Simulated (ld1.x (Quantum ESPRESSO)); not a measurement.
## Scattering properties, TM semilocal potential for Ni

* Element: Ni
* Generator: ld1.x (Quantum ESPRESSO) 7.5
* Type: norm-conserving Troullier–Martins (semilocal form)
* Functional: PBE
* Relativity: scalar-relativistic
* Frozen core: [Ne]
* Valence charge: 18
* Reference configuration: 3s2 3p6 3d8 4s1 4p0 (charge +1)
* Partial waves: 3p (bound): rc 1.15 bohr; 3d (bound): rc 1.50 bohr; 3s (bound): rc 0.65 bohr
* Local potential: the s channel
* Core correction: Bessel-smoothed model core inside 0.45 bohr

Occupied shells without a wave of their own: 4s. They enter only through the test configuration that unscreens the potential, and ld1.x also counts them in the model core charge.

The phase is arctan(r·u′/u) with u = r·R(r), unwrapped; energies in Ry, scanned from -11 to 5 Ry. A pole is an energy at which the radial function vanishes at the test radius. The pseudo phase is shifted by a multiple of π to meet the all-electron one at the reference energy, and phase errors are pseudo minus all-electron; the curves can meet again beyond the range given. Levels narrower than the energy grid can be missing from the lists of poles.

For each channel, where are the poles, and over which energies does the pseudopotential scatter like the atom?

```
channel  radius (bohr)  reference energy (Ry)  poles, all-electron  poles, pseudo  unbroken range about the reference energy with phases within 0.05 rad  phase error 1 Ry above the reference energy (rad)
      s           1.65                  -8.83                -8.64          -8.64                                                        the whole range                                             -0.000
      p           1.65                  -5.92                -5.60          -5.60                                                              below 1.5                                             -0.000
      d           1.65                  -1.32                -0.61          -0.56                                                              below 1.2                                             +0.018
```

ld1.x takes every shell without a wave as core, so the model core holds the 4s electrons as well and exchange and correlation see them twice. This cancels in the reference configuration, but the file is broken for other ones, and its errors say nothing about a proper core correction.

Phases in the p channel:

| E (Ry) | all-electron | pseudo |
| --- | --- | --- |
| -11.00 | 1.361 | 1.361 |
| -10.52 | 1.353 | 1.353 |
| -10.04 | 1.345 | 1.345 |
| -9.56 | 1.335 | 1.335 |
| -9.08 | 1.323 | 1.323 |
| -8.60 | 1.308 | 1.308 |
| -8.12 | 1.288 | 1.288 |
| -7.64 | 1.258 | 1.258 |
| -7.16 | 1.205 | 1.204 |
| -6.68 | 1.069 | 1.069 |
| -6.20 | 0.020 | 0.018 |
| -5.72 | -1.505 | -1.505 |
| -5.24 | -1.675 | -1.676 |
| -4.76 | -1.740 | -1.740 |
| -4.28 | -1.779 | -1.780 |
| -3.80 | -1.810 | -1.811 |
| -3.32 | -1.838 | -1.839 |
| -2.84 | -1.867 | -1.868 |
| -2.36 | -1.897 | -1.899 |
| -1.88 | -1.932 | -1.935 |
| -1.40 | -1.974 | -1.977 |
| -0.92 | -2.025 | -2.030 |
| -0.44 | -2.091 | -2.098 |
| 0.04 | -2.180 | -2.191 |
| 0.52 | -2.305 | -2.322 |
| 1.00 | -2.488 | -2.518 |
| 1.48 | -2.760 | -2.808 |
| 1.96 | -3.132 | -3.200 |
| 2.44 | -3.536 | -3.605 |
| 2.92 | -3.865 | -3.920 |
| 3.40 | -4.093 | -4.134 |
| 3.88 | -4.247 | -4.278 |
| 4.36 | -4.353 | -4.377 |
| 4.84 | -4.429 | -4.450 |

Cost: the calculation behind this took 1.6 s on one thread (processor not recorded).
